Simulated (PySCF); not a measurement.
# Cm⁵⁹⁺: ionisation energy

Cm⁵⁹⁺ [Kr] 4d1 (2D) → Cm⁶⁰⁺ [Kr] (1S), as a difference of total energies. Calculation: PySCF 2.14, in an uncontracted even-tempered set (18 s from 8.9 bohr⁻², ratio 2.5; 14 p from 12 bohr⁻², ratio 2.5; 8 d from 12 bohr⁻², ratio 2.5; 4 f from 47 bohr⁻², ratio 2.7; 3 g from 70 bohr⁻², ratio 2.7); scalar relativity by spin-free X2C-1e. Correlated levels: outer shells: [Ar] 3d10 frozen; virtual orbitals above 40 to 60 times the deepest correlated orbital energy dropped. The calculations carry no spin-orbit coupling.

```
                method  ionisation energy (eV)
                   UHF                  3714.9
                   LDA                  3718.1
                   PBE                  3718.3
                  PBE0                  3717.9
                r2SCAN                  3717.2
    MP2 (outer shells)                  3714.6
SCS-MP2 (outer shells)                  3714.6
```

A first-order spin-orbit estimate (lowest level to lowest level, LS coupling) adds 44.450 eV.

Breit and QED terms and the two-electron picture change are absent.

First order in ζ underestimates the shift of j = l − 1/2 levels at high Z.

For comparison: 3758 ± 7 eV (theoretical estimate listed by NIST; NIST Atomic Spectra Database, ionization energies).
